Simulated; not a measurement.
A geometry optimisation was started from the structure below. H7Si3 (intended: SMILES [SiH3][SiH][SiH3]), torsions set: Si1-Si2-Si3-H8 = 120 deg, H4-Si1-Si2-Si3 = 120 deg.

```xyz
10

Si     2.0136    -0.0098     0.2670
Si     0.0343    -0.5200    -0.7754
Si    -1.9865     0.3585    -0.1420
H      2.7769    -1.1054     0.8817
H      1.7262     0.9354     1.3525
H      2.9496     0.6603    -0.6467
H     -0.0627    -1.9607    -1.1030
H     -2.7369     1.1435    -1.1240
H     -1.8391     1.2350     1.0287
H     -2.8753    -0.7367     0.2613
```
Charge 0, spin multiplicity 2.

Problem. Where does a relaxation with B3LYP (VWN5)/def2-TZVP, unrestricted as run take it?

Solution. After 17 energy evaluations the energy has fallen by 3.48 kcal/mol and the intended bonds are there. The end point (Cs): minimum. The set torsions now read 169, 70°.

Final geometry:
Distances (Å): Si1–Si2 2.339, Si1–H4 1.487, Si1–H5 1.483, Si1–H6 1.484, Si2–Si3 2.339, Si2–H7 1.489, Si3–H8 1.484, Si3–H9 1.483, Si3–H10 1.487; angles (°): Si2–Si1–H4 112.5, Si2–Si1–H5 109.1, Si2–Si1–H6 109.7, H4–Si1–H5 108.4, H4–Si1–H6 108.2, H5–Si1–H6 108.9, Si1–Si2–Si3 118.7, Si1–Si2–H7 112.4, Si3–Si2–H7 112.4, Si2–Si3–H8 109.7, Si2–Si3–H9 109.1, Si2–Si3–H10 112.5, H8–Si3–H9 108.9, H8–Si3–H10 108.2, H9–Si3–H10 108.4.

At the end point <S²> = 0.75. Bonds are judged by distance (1.2 times the sum of covalent radii, 1.32 for bridging hydrogen, 1.5 where pieces are held stiffly; atoms across a flat four-ring of two O, N, S or halogen bridges, and doubly bridged s-block atoms, are not joined).
